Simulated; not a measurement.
Gas-phase electronic energies from the program, PBE0-D4/def2-TZVP geometries. CBS: MP2 limit from def2 TZ/QZ plus the TZ coupled-cluster correction, frozen cores. Functionals use def2-TZVPP. B3LYP here is the variant with VWN-RPA as its local correlation; programs differ in this. Scalar relativity is left out up to krypton. Each species was taken in one conformer, which may not be the lowest.

Consider the substitution at a C–S bond: `C[S][Zn][OH]` + `CC(=N)[SiH3]` → `C/N=C(\C)[SiH3]` + `[OH][Zn][SH]`.

`C[S][Zn][OH]`:

Cartesian coordinates in Å:
```
C -1.300 -0.355 -0.953
S 0.167 -1.361 -0.552
Zn 1.337 -0.012 0.641
O 2.366 1.127 1.532
H -1.940 -0.985 -1.571
H -1.854 -0.073 -0.059
H -1.038 0.535 -1.523
H 2.262 1.124 2.485
```

`CC(=N)[SiH3]`:

Z-matrix (Å, degrees):
```
C
C 1 1.498
H 1 1.095 2 110.6
H 1 1.091 2 110.1 3 -121.0
H 1 1.095 2 110.6 3 117.9
N 2 1.272 1 118.8 3 121.0
Si 2 1.901 1 118.3 3 -59.0
H 6 1.021 2 111.5 1 -180.0
H 7 1.488 2 110.5 1 59.6
H 7 1.486 2 107.9 1 179.8
H 7 1.488 2 110.5 1 -60.1
```

`C/N=C(\C)[SiH3]`:

```xyz
14

C     0.492   -1.909   -0.719
N     0.516   -0.483   -0.960
C     0.021    0.294   -0.081
C    -0.598   -0.165    1.213
Si    0.092    2.139   -0.473
H     0.976   -2.425   -1.548
H     1.015   -2.177    0.208
H    -0.534   -2.286   -0.632
H    -1.434   -0.846    1.021
H     0.131   -0.717    1.816
H    -0.969    0.669    1.809
H     0.739    2.369   -1.785
H     0.842    2.842    0.606
H    -1.291    2.694   -0.474
```

`[OH][Zn][SH]`:

Cartesian coordinates in Å:
```
O 0.936 -1.520 0.582
Zn -0.076 -0.099 0.265
S -1.418 1.542 -0.088
H 1.876 -1.351 0.665
H -1.319 1.428 -1.424
```

| level | ΔE (kJ/mol) |
| --- | --- |
| r2SCAN-D4 | 2.0 |
| B3LYP-D4 | 1.9 |
| ωB97M-V | 1.3 |
| B2PLYP | 2.5 |

What does CCSD(T)/CBS give? (An estimate is asked.)

Computed: +1.6 kJ/mol. The listed levels differ from it by 0.4, 0.3, -0.3, 0.9 kJ/mol.

Largest T1 diagnostic among the species: 0.016.

CCSD(T)/CBS has its own doubt, a few kJ/mol, so smaller differences from it don't rank the levels.

Wall times of runs on species here (5 to 14 atoms): PBE0-D4/def2-TZVPP single point (4 runs), 1.9 to 3.8 s each on 2 to 4 threads; B3LYP-D4/def2-TZVPP single point (4 runs), 2.8 to 6.5 s each on 2 to 4 threads; B97M-V/def2-TZVPP single point (2 runs), 4.8 to 14 s each on 2 threads; wB97M-V/def2-TZVPP single point (4 runs), 6 to 17 s each on 2 to 4 threads; PBE0-D4/def2-TZVP vibrational analysis (2 runs), 43 s to 3.3 min each on 2 threads; CCSD(T)/def2-TZVPP single point (2 runs), 4.8 to 7.9 min each on 2 to 4 threads. They ran on various AMD EPYC, Arm Neoverse and Intel Xeon processors. The hosts were shared, and the program was a development build.
